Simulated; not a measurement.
All-electron atom: Lr58+ in [Kr] 4d9.

Method: scalar-relativistic Kohn-Sham, LDA (Slater exchange, VWN5 correlation), spin-polarised, spherical densities, finite nucleus; open shells are filled with parallel spins first (spin-orbit coupling, left out, can overturn this in heavy ions); Fermi nuclear charge, rms radius 5.95 fm (estimated from 0.836 A^(1/3) + 0.57 fm); computed with a radial shooting solver on a logarithmic mesh with Libxc functionals.

Energy parts (hartree):
| part | energy |
|---|---|
| total | -34923.5816 |
| kinetic | 43985.5629 |
| electron-nucleus | -85258.2725 |
| Hartree | 6779.4428 |
| exchange-correlation | -430.3148 |

Orbitals (lengths in bohr, moments of r in powers of bohr; <r^-3> diverges for s and p1/2):
orbital  occ.  eigenvalue (hartree)      <r^2>  <r^-3>
1s up       1             -5761.785  0.0001871       -
1s down     1             -5761.782  0.0001871       -
2s up       1             -1220.418   0.002750       -
2s down     1             -1220.359   0.002750       -
2p up       3             -991.1661   0.002640   78070
2p down     3             -991.1124   0.002640   78080
3s up       1             -402.1827    0.01744       -
3s down     1             -402.1427    0.01744       -
3p up       3             -339.6562    0.01956   20250
3p down     3             -339.6134    0.01955   20250
3d up       5             -295.5235    0.01636    1999
3d down     5             -295.4683    0.01636    1999
4s up       1             -180.5759    0.07090       -
4s down     1             -180.4541    0.07090       -
4p up       3             -158.2832    0.08200    6761
4p down     3             -158.1642    0.08202    6759
4d up       5             -140.8736    0.08272   659.3
4d down     4             -140.7535    0.08275   659.2
5s up       0             -101.3717     0.2121       -
5s down     0             -101.3102     0.2123       -
5p up       0             -91.51188     0.2433    2925
5p down     0             -91.45784     0.2435    2922

The highest occupied level is 4d down at -3830.1 eV. Spin moment in Bohr magnetons: 1.

Time and hardware: the calculation behind this needed 0.26 s of wall time on one thread (processor not recorded).
